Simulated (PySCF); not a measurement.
Isomers of C2H13FSi5.

All values: PBE0/pcSseg-1 (PySCF) at GFN2-xTB geometries, gas phase, one conformer each.

**Question.** Rank by the highest IAO charge on any atom, highest value first.
A. `[CH3:1][Si@@H:2]1[SiH2:3][SiH2:4][SiH2:5][Si@H:6]1[CH2:7][F:8]` with Si5–Si6–C7–F8 57°, C1–Si2–Si3–Si4 -97°, Si2–Si3–Si4–Si5 -2°, Si3–Si4–Si5–Si6 -16°, Si4–Si5–Si6–C7 -79°
B. `[F:1][CH2:2][SiH:3]1[SiH2:4][SiH2:5][CH2:6][SiH2:7][SiH2:8]1` with F1–C2–Si3–Si4 -59°, C2–Si3–Si4–Si5 84°, Si3–Si4–Si5–C6 -11°, Si4–Si5–C6–Si7 67°, Si5–C6–Si7–Si8 -67°
C. `[CH3:1][CH2:2][Si@@H:3]1[SiH2:4][SiH2:5][Si@@H:6]1[SiH2:7][F:8]` with C1–C2–Si3–Si4 169°, Si5–Si6–Si7–F8 -57°
D. `[F:1][CH2:2][C@H:3]([SiH3:4])[SiH:5]1[SiH2:6][SiH2:7][SiH2:8]1` with F1–C2–C3–Si4 72°, C2–C3–Si5–Si6 63°, C3–Si5–Si6–Si7 -110°, Si5–Si6–Si7–Si8 -6°, Si6–Si7–Si8–Si5 6°, C3–Si5–Si8–Si7 111°
E. `[CH3:1][CH2:2][Si@@H:3]1[SiH2:4][SiH2:5][SiH2:6][Si@@H:7]1[F:8]` with C1–C2–Si3–Si4 175°, C2–Si3–Si4–Si5 -127°, Si3–Si4–Si5–Si6 -5°, Si4–Si5–Si6–Si7 14°, Si5–Si6–Si7–F8 95°
F. `[CH3:1][CH2:2][Si@@H:3]1[SiH2:4][SiH2:5][Si@@H:6]([F:7])[SiH2:8]1` with C1–C2–Si3–Si4 57°, C2–Si3–Si4–Si5 -95°, Si3–Si4–Si5–Si6 -23°, Si4–Si5–Si6–F7 -96°, Si5–Si6–Si8–Si3 -4°

**Answer.** C (+0.830 e), F (+0.691 e), E (+0.671 e), D (+0.592 e), B (+0.475 e), A (+0.348 e).

**Question.** Rank by LUMO energy, lowest first.
A. `[CH3:1][CH2:2][Si@@H:3]1[SiH2:4][SiH2:5][SiH2:6][Si@H:7]1[F:8]` with C1–C2–Si3–Si4 -63°, C2–Si3–Si4–Si5 -108°, Si3–Si4–Si5–Si6 5°, Si4–Si5–Si6–Si7 -16°, Si5–Si6–Si7–F8 -87°
B. `[CH2:1]=[CH:2][SiH2:3][Si:4]([SiH3:5])([SiH3:6])[SiH2:7][F:8]` with C1–C2–Si3–Si4 89°, C2–Si3–Si4–Si5 60°, Si3–Si4–Si7–F8 -59°
C. `[CH3:1][Si@@H:2]1[SiH2:3][SiH2:4][SiH2:5][Si@@H:6]1[CH2:7][F:8]` with Si5–Si6–C7–F8 -59°, C1–Si2–Si3–Si4 -134°, Si2–Si3–Si4–Si5 -2°, Si3–Si4–Si5–Si6 15°, Si4–Si5–Si6–C7 87°
D. `[F:1][CH2:2][SiH:3]1[SiH2:4][SiH2:5][CH2:6][SiH2:7][SiH2:8]1` with F1–C2–Si3–Si4 -59°, C2–Si3–Si4–Si5 84°, Si3–Si4–Si5–C6 -11°, Si4–Si5–C6–Si7 67°, Si5–C6–Si7–Si8 -67°
E. `[F:1][CH2:2][C@H:3]([SiH3:4])[SiH:5]1[SiH2:6][SiH2:7][SiH2:8]1` with F1–C2–C3–Si4 72°, C2–C3–Si5–Si6 63°, C3–Si5–Si6–Si7 -110°, Si5–Si6–Si7–Si8 -6°, Si6–Si7–Si8–Si5 6°, C3–Si5–Si8–Si7 111°
F. `[CH2:1]=[C:2]([F:3])[SiH2:4][Si:5]([SiH3:6])([SiH3:7])[SiH3:8]` with C1–C2–Si4–Si5 -119°

**Answer.** A (-1.77 eV), E (-1.45 eV), C (-1.31 eV), B (-1.15 eV), D (-1.02 eV), F (-0.65 eV).

**Question.** Rank by dipole moment, lowest first.
A. `[CH3:1][CH2:2][Si:3]1([F:4])[SiH2:5][SiH2:6][SiH2:7][SiH2:8]1` with C1–C2–Si3–F4 177°, C2–Si3–Si5–Si6 -140°, Si3–Si5–Si6–Si7 10°, Si5–Si6–Si7–Si8 -9°, Si6–Si7–Si8–Si3 3°
B. `[CH3:1][CH2:2][Si@@H:3]1[SiH2:4][SiH2:5][Si@@H:6]1[SiH2:7][F:8]` with C1–C2–Si3–Si4 169°, Si5–Si6–Si7–F8 -57°
C. `[CH3:1][Si@@H:2]1[SiH2:3][SiH2:4][SiH2:5][Si@H:6]1[CH2:7][F:8]` with Si5–Si6–C7–F8 57°, C1–Si2–Si3–Si4 -97°, Si2–Si3–Si4–Si5 -2°, Si3–Si4–Si5–Si6 -16°, Si4–Si5–Si6–C7 -79°
D. `[CH2:1]=[CH:2][SiH2:3][Si:4]([SiH3:5])([SiH3:6])[SiH2:7][F:8]` with C1–C2–Si3–Si4 89°, C2–Si3–Si4–Si5 60°, Si3–Si4–Si7–F8 -59°
E. `[CH3:1][CH2:2][Si@@H:3]1[SiH2:4][SiH2:5][Si@@H:6]([F:7])[SiH2:8]1` with C1–C2–Si3–Si4 57°, C2–Si3–Si4–Si5 -95°, Si3–Si4–Si5–Si6 -23°, Si4–Si5–Si6–F7 -96°, Si5–Si6–Si8–Si3 -4°

**Answer.** B (1.26 D), A (1.64 D), C (1.85 D), D (2.03 D), E (2.44 D).

All values together:

| SMILES | μ (D) | HOMO (eV) | LUMO (eV) | lowest IAO charge (e) | highest IAO charge (e) | lowest Hirshfeld charge (e) | highest Hirshfeld charge (e) |
| --- | --- | --- | --- | --- | --- | --- | --- |
| CC[Si@@H]1[SiH2][SiH2][SiH2][Si@@H]1F | 1.28 | -7.64 | -1.80 | -0.553 (F) | +0.671 (Si) | -0.217 (F) | +0.260 (Si) |
| C[Si@@H]1[SiH2][SiH2][SiH2][Si@@H]1CF | 1.73 | -7.61 | -1.31 | -0.683 (C) | +0.343 (Si) | -0.207 (C) | +0.185 (Si) |
| C=C(F)[SiH2][Si]([SiH3])([SiH3])[SiH3] | 1.23 | -7.62 | -0.65 | -0.356 (C) | +0.470 (Si) | -0.120 (C) | +0.235 (Si) |
| CC[Si@@H]1[SiH2][SiH2][Si@@H]1[SiH2]F | 1.26 | -7.62 | -1.68 | -0.558 (F) | +0.830 (Si) | -0.217 (F) | +0.331 (Si) |
| FC[C@H]([SiH3])[SiH]1[SiH2][SiH2][SiH2]1 | 1.89 | -7.47 | -1.45 | -0.631 (C) | +0.592 (Si) | -0.200 (C) | +0.303 (Si) |
| F[Si@H]1C[SiH2][SiH2][SiH2]C[SiH2]1 | 1.55 | -8.21 | -0.94 | -0.831 (C) | +0.926 (Si) | -0.253 (C) | +0.349 (Si) |
| C[Si@@H]1[SiH2][SiH2][SiH2][Si@H]1CF | 1.85 | -7.57 | -1.25 | -0.689 (C) | +0.348 (Si) | -0.214 (C) | +0.188 (Si) |
| FC[SiH]1[SiH2][SiH2]C[SiH2][SiH2]1 | 1.13 | -7.96 | -1.02 | -0.801 (C) | +0.475 (Si) | -0.247 (C) | +0.247 (Si) |
| CC[Si@@H]1[SiH2][SiH2][Si@@H](F)[SiH2]1 | 2.44 | -7.72 | -1.78 | -0.550 (F) | +0.691 (Si) | -0.221 (F) | +0.265 (Si) |
| CC[Si@@H]1[SiH2][SiH2][SiH2][Si@H]1F | 2.18 | -7.59 | -1.77 | -0.555 (F) | +0.680 (Si) | -0.223 (F) | +0.260 (Si) |
| CC[Si]1(F)[SiH2][SiH2][SiH2][SiH2]1 | 1.64 | -7.66 | -1.80 | -0.542 (F) | +0.830 (Si) | -0.219 (F) | +0.292 (Si) |
| C=C[SiH2][Si]([SiH3])([SiH3])[SiH2]F | 2.03 | -7.73 | -1.15 | -0.552 (F) | +0.836 (Si) | -0.217 (F) | +0.325 (Si) |

Conformers: `[CH3:1][CH2:2][Si@@H:3]1[SiH2:4][SiH2:5][SiH2:6][Si@@H:7]1[F:8]` with C1–C2–Si3–Si4 175°, C2–Si3–Si4–Si5 -127°, Si3–Si4–Si5–Si6 -5°, Si4–Si5–Si6–Si7 14°, Si5–Si6–Si7–F8 95°; `[CH3:1][Si@@H:2]1[SiH2:3][SiH2:4][SiH2:5][Si@@H:6]1[CH2:7][F:8]` with Si5–Si6–C7–F8 -59°, C1–Si2–Si3–Si4 -134°, Si2–Si3–Si4–Si5 -2°, Si3–Si4–Si5–Si6 15°, Si4–Si5–Si6–C7 87°; `[CH2:1]=[C:2]([F:3])[SiH2:4][Si:5]([SiH3:6])([SiH3:7])[SiH3:8]` with C1–C2–Si4–Si5 -119°; `[CH3:1][CH2:2][Si@@H:3]1[SiH2:4][SiH2:5][Si@@H:6]1[SiH2:7][F:8]` with C1–C2–Si3–Si4 169°, Si5–Si6–Si7–F8 -57°; `[F:1][CH2:2][C@H:3]([SiH3:4])[SiH:5]1[SiH2:6][SiH2:7][SiH2:8]1` with F1–C2–C3–Si4 72°, C2–C3–Si5–Si6 63°, C3–Si5–Si6–Si7 -110°, Si5–Si6–Si7–Si8 -6°, Si6–Si7–Si8–Si5 6°, C3–Si5–Si8–Si7 111°; `[F:1][Si@H:2]1[CH2:3][SiH2:4][SiH2:5][SiH2:6][CH2:7][SiH2:8]1` with F1–Si2–C3–Si4 22°, Si2–C3–Si4–Si5 55°, C3–Si4–Si5–Si6 22°, Si4–Si5–Si6–C7 -78°; `[CH3:1][Si@@H:2]1[SiH2:3][SiH2:4][SiH2:5][Si@H:6]1[CH2:7][F:8]` with Si5–Si6–C7–F8 57°, C1–Si2–Si3–Si4 -97°, Si2–Si3–Si4–Si5 -2°, Si3–Si4–Si5–Si6 -16°, Si4–Si5–Si6–C7 -79°; `[F:1][CH2:2][SiH:3]1[SiH2:4][SiH2:5][CH2:6][SiH2:7][SiH2:8]1` with F1–C2–Si3–Si4 -59°, C2–Si3–Si4–Si5 84°, Si3–Si4–Si5–C6 -11°, Si4–Si5–C6–Si7 67°, Si5–C6–Si7–Si8 -67°; `[CH3:1][CH2:2][Si@@H:3]1[SiH2:4][SiH2:5][Si@@H:6]([F:7])[SiH2:8]1` with C1–C2–Si3–Si4 57°, C2–Si3–Si4–Si5 -95°, Si3–Si4–Si5–Si6 -23°, Si4–Si5–Si6–F7 -96°, Si5–Si6–Si8–Si3 -4°; `[CH3:1][CH2:2][Si@@H:3]1[SiH2:4][SiH2:5][SiH2:6][Si@H:7]1[F:8]` with C1–C2–Si3–Si4 -63°, C2–Si3–Si4–Si5 -108°, Si3–Si4–Si5–Si6 5°, Si4–Si5–Si6–Si7 -16°, Si5–Si6–Si7–F8 -87°; `[CH3:1][CH2:2][Si:3]1([F:4])[SiH2:5][SiH2:6][SiH2:7][SiH2:8]1` with C1–C2–Si3–F4 177°, C2–Si3–Si5–Si6 -140°, Si3–Si5–Si6–Si7 10°, Si5–Si6–Si7–Si8 -9°, Si6–Si7–Si8–Si3 3°; `[CH2:1]=[CH:2][SiH2:3][Si:4]([SiH3:5])([SiH3:6])[SiH2:7][F:8]` with C1–C2–Si3–Si4 89°, C2–Si3–Si4–Si5 60°, Si3–Si4–Si7–F8 -59°.

Time and hardware: 12 timed runs behind this (PBE0/pcSseg-1 NMR shielding; inputs of 21 atoms) took 54 s to 2.5 min of wall time each (median 95 s), on one thread of various Arm Neoverse and Intel Xeon processors. The hosts were shared, so the times are rough.
